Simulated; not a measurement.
Calculated with an electronic-structure code (gas phase, PBE0-D4/def2-TZVP geometries, no zero-point term in ΔE). CCSD(T)/CBS is the MP2 limit (def2-TZVPP, def2-QZVPP) plus CCSD(T) − MP2 in def2-TZVPP, frozen cores. This one scheme is used for every species. DFT in def2-TZVPP.

Consider the redistribution: `B[SiH](C)Cl` + `[SiH3]BCl` → `B[SiH](C)[SiH3]` + `ClBCl`.

| level | ΔE (kJ/mol) | difference from CCSD(T)/CBS |
| --- | --- | --- |
| revPBE-D4 | -30.1 | -15.2 |
| PBE0-D4 | -25.4 | -10.5 |
| r2SCANh-D4 | -23.4 | -8.5 |
| ωB97X-V | -15.1 | -0.2 |
| PBE-QIDH | -20.4 | -5.5 |
| r2SCANh | -22.8 | -7.9 |
| HF/def2-SVP | -13.8 | 1.1 |
| SCS-MP2/def2-TZVPP | -14.5 | 0.4 |
| CCSD(T)/def2-TZVPP | -19.6 | -4.7 |
| CCSD/CBS(def2) | -11.0 | 3.9 |
| CCSD(T)/CBS | -14.9 | 0 |

Largest T1 diagnostic among the species: 0.014.

Leaving LDA and LC-ωPBE aside and taking each functional with its dispersion term where it has one, the values, not all of them listed here, spread over 19.2 kJ/mol, from PBE-D4 to BHLYP-D4. LDA lies −5.1 kJ/mol from PBE without D4. At CCSD(T), def2-SVP lies −23.1 kJ/mol from the extrapolated value and def2-TZVPP −4.7 kJ/mol.

CCSD(T)/CBS has its own doubt, a few kJ/mol and more with outer-core shells, so smaller differences from it don't rank the levels.

Wall-clock times of runs on species here (4 to 13 atoms): revPBE-D4/def2-TZVPP single point (4 runs), 0.7 to 2.9 s each; PBE0-D4/def2-TZVP vibrational analysis (4 runs), 13 s to 2.7 min each. They ran on 2 to 4 threads of various AMD EPYC and Arm Neoverse processors. The hosts were shared with other jobs. The program was a development build.
